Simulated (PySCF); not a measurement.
# Po⁷⁵⁺: ionisation energy

Po⁷⁵⁺ [He] 2s2 2p5 [2p1/2^2 2p3/2^3, M_J = 3/2] → Po⁷⁶⁺ [He] 2s2 2p4 [2p1/2^2 2p3/2^2, M_J = 2], as a difference of total energies. Computed with PySCF 2.14 in an even-tempered Gaussian basis (16 s from 65 bohr⁻², ratio 2.4; 13 p from 85 bohr⁻², ratio 2.4; 5 d from 290 bohr⁻², ratio 2.6; 4 f from 430 bohr⁻², ratio 2.6), with the two-component X2C-1e Hamiltonian. Correlated levels: nothing frozen; the 22 highest virtual spinors dropped. "Screened" scales the spin-orbit matrix elements by Boettger's factors to mimic the two-electron term; Breit and QED terms are absent.

| method | ionisation energy (eV) |
| --- | --- |
| GHF (spin-free) | 21767.2 |
| GMP2 (spin-free) | 21769.0 |
| GHF (screened spin-orbit) | 21074.3 |
| GMP2 (screened spin-orbit) | 21076.0 |

For this ion Breit and QED terms and the two-electron picture change, all absent here, outweigh the correlation shift from GHF to GMP2.

The spin-free rows relax to the high-spin LS determinant and lack the spin-orbit shift.

The labels give the starting determinants; with spin-orbit coupling the two ends relaxed to ⟨J²⟩ = 3.75, ⟨L²⟩ = 2.05, ⟨S²⟩ = 0.80 and ⟨J²⟩ = 6.00, ⟨L²⟩ = 3.33, ⟨S²⟩ = 1.38.

For comparison: 21050 ± 100 eV (theoretical estimate listed by NIST; NIST Atomic Spectra Database, ionization energies).
